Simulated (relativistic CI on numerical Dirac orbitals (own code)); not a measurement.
## Electric-dipole transitions in Fm⁸⁸⁺

Computed by Dirac-Coulomb-Breit CI, KLI orbitals optimised for each configuration, model QED, unscaled Slater integrals (own radial code, finite nucleus).

CI space (outside the closed core [Ne]): 3s², 3s3p, 3p², 3s3d, 3d², 3p3d, 3p4s, 3s4s, 3d4s, 3s4p, 3s4d, 3s4f, 3s5s, 3s5p, 4s², 3s5d, 3s5f, 3s5g, 3s6s, 3s6p, 3s6d. Levels of other configurations are missing.

| λ vac (Å) | Lower | Upper | A (s⁻¹) | E lower (eV) | E upper (eV) |
| --- | --- | --- | --- | --- | --- |
| 1.4502 | 3s3p ³P°2 [5] | 3s5d ³D3 [66] | 2.36e+14 | 1874.3 | 10423.6 |
| 1.5559 | 3s3d ³D3 [13] | 3s5f ³F°4 [70] | 3.14e+14 | 2517.2 | 10485.8 |
| 1.5602 | 3s3d ¹D2 [14] | 3s5f ¹F°3 [71] | 3.01e+14 | 2542.0 | 10488.8 |
| 1.6484 | 3s3p ³P°1 [3] | 3s4d ³D2 [45] | 2.88e+14 | 258.9 | 7780.1 |
| 1.7708 | 3s² ¹S0 [1] | 3s4p ³P°1 [39] | 1.91e+14 | 0.0 | 7001.5 |
| 2.0504 | 3s3p ³P°2 [5] | 3s4d ³D3 [46] | 4.45e+14 | 1874.3 | 7921.1 |
| 2.0683 | 3s3p ¹P°1 [6] | 3s4d ¹D2 [47] | 3.97e+14 | 1929.2 | 7923.8 |
| 2.1269 | 3p² ¹D2 [7] | 3s4f ³F°3 [49] | 3.16e+14 | 2157.2 | 7986.5 |
| 2.1393 | 3s3d ³D1 [9] | 3s4f ³F°2 [48] | 8.00e+14 | 2186.7 | 7982.4 |
| 2.1498 | 3s3d ³D2 [10] | 3s4f ³F°3 [49] | 5.78e+14 | 2219.4 | 7986.5 |
| 2.2434 | 3s3d ³D3 [13] | 3s4f ³F°4 [50] | 9.11e+14 | 2517.2 | 8043.9 |
| 2.2499 | 3s3d ¹D2 [14] | 3s4f ¹F°3 [51] | 8.64e+14 | 2542.0 | 8052.6 |
| 2.4769 | 3s3p ³P°2 [5] | 3s4s ³S1 [36] | 2.18e+14 | 1874.3 | 6879.8 |
| 2.4779 | 3p3d ³F°4 [24] | 3d4s ³D3 [56] | 1.65e+14 | 4412.6 | 9416.3 |
| 4.4952 | 3s4p ³P°2 [42] | 3s5d ³D3 [66] | 8.43e+13 | 7665.5 | 10423.6 |
| 4.6344 | 3s4d ³D2 [45] | 3s5f ³F°3 [69] | 1.52e+14 | 7780.1 | 10455.4 |
| 4.6352 | 3s4d ³D1 [44] | 3s5f ³F°2 [68] | 1.38e+14 | 7779.2 | 10454.0 |
| 4.8337 | 3s4d ¹D2 [47] | 3s5f ¹F°3 [71] | 1.55e+14 | 7923.8 | 10488.8 |
| 4.8343 | 3s4d ³D3 [46] | 3s5f ³F°4 [70] | 1.62e+14 | 7921.1 | 10485.8 |
| 4.9340 | 3s4f ³F°2 [48] | 3s5g ³G3 [72] | 2.53e+14 | 7982.4 | 10495.2 |
| 4.9416 | 3s4f ³F°3 [49] | 3s5g ³G4 [73] | 2.63e+14 | 7986.5 | 10495.5 |
| 5.0205 | 3s4f ³F°4 [50] | 3s5g ³G5 [74] | 2.69e+14 | 8043.9 | 10513.5 |
| 5.0357 | 3s4f ¹F°3 [51] | 3s5g ¹G4 [75] | 2.60e+14 | 8052.6 | 10514.7 |
| 6.3241 | 3s3p ³P°1 [3] | 3s3d ³D2 [10] | 6.35e+13 | 258.9 | 2219.4 |
| 6.3269 | 3p3d ³F°2 [11] | 3d² ³F2 [23] | 2.92e+13 | 2435.3 | 4394.9 |
| 6.3491 | 3s3p ³P°0 [2] | 3s3d ³D1 [9] | 2.39e+13 | 233.9 | 2186.7 |
| 6.3745 | 3s3p ³P°2 [5] | 3p² ³P2 [17] | 3.85e+13 | 1874.3 | 3819.3 |
| 6.3774 | 3p² ³P1 [8] | 3p3d ³P°1 [21] | 2.93e+13 | 2169.5 | 4113.7 |
| 6.3864 | 3p² ¹D2 [7] | 3p3d ³D°2 [19] | 3.20e+13 | 2157.2 | 4098.6 |
| 6.3923 | 3p² ³P0 [4] | 3p3d ³D°1 [12] | 3.82e+13 | 552.4 | 2492.0 |
| 6.3996 | 3s3d ³D3 [13] | 3p3d ³D°3 [27] | 2.14e+13 | 2517.2 | 4454.6 |
| 6.4002 | 3p3d ³F°3 [16] | 3d² ¹G4 [31] | 2.65e+13 | 2803.2 | 4740.4 |
| 6.4054 | 3s3p ³P°0 [2] | 3p² ³P1 [8] | 2.11e+13 | 233.9 | 2169.5 |
| 6.4174 | 3s3d ¹D2 [14] | 3p3d ¹P°1 [28] | 3.95e+13 | 2542.0 | 4474.0 |
| 6.4267 | 3s² ¹S0 [1] | 3s3p ¹P°1 [6] | 5.18e+13 | 0.0 | 1929.2 |
| 6.4587 | 3s3p ¹P°1 [6] | 3p² ¹S0 [18] | 7.53e+13 | 1929.2 | 3848.8 |
| 6.4848 | 3s3d ³D1 [9] | 3p3d ³D°2 [19] | 2.18e+13 | 2186.7 | 4098.6 |
| 6.5154 | 3p3d ³D°1 [12] | 3d² ³F2 [23] | 2.72e+13 | 2492.0 | 4394.9 |
| 6.5412 | 3s3d ³D3 [13] | 3p3d ³F°4 [24] | 3.62e+13 | 2517.2 | 4412.6 |
| 6.5497 | 3s3d ³D2 [10] | 3p3d ³F°3 [20] | 6.22e+13 | 2219.4 | 4112.3 |
| 6.5598 | 3s3p ¹P°1 [6] | 3p² ³P2 [17] | 3.75e+13 | 1929.2 | 3819.3 |
| 6.5690 | 3s3d ¹D2 [14] | 3p3d ¹D°2 [25] | 2.93e+13 | 2542.0 | 4429.4 |
| 15.780 | 3s4s ³S1 [36] | 3s4p ³P°2 [42] | 9.03e+12 | 6879.8 | 7665.5 |
| 19.284 | 3s3p ³P°2 [5] | 3s3d ³D3 [13] | 1.30e+12 | 1874.3 | 2517.2 |
| 19.516 | 3p² ³P2 [17] | 3p3d ³D°3 [27] | 2.11e+12 | 3819.3 | 4454.6 |

Terms are leading LS components. Brackets give the number of a level in order of energy, since labels repeat. The list gives strong lines, with weight on those to low levels, without lines whose two gauges differ by over a factor of 2.5. Levels whose partners in the same complex of configurations lie outside the list can be far off, and so can their lines. Rates are taken at the computed energies, electric ones in the length gauge.

At this charge energies of transitions that change n are usually good to better than 1 %, and those within a shell (Δn = 0) to a few per cent.

Q: From the table, what is the radiative lifetime of 3s5d ³D3?

A: The listed rates from this level add up to about 3.20e+14 s⁻¹, 98 % of its decay; with all channels τ = 3.07e-15 s.

LS names give the leading component of a level, which can be under half, so a name can repeat, a term be missing and a line seem to break the LS rules.

Timing: the calculation behind this took 1.9 s (wall time) on one thread (processor not recorded).
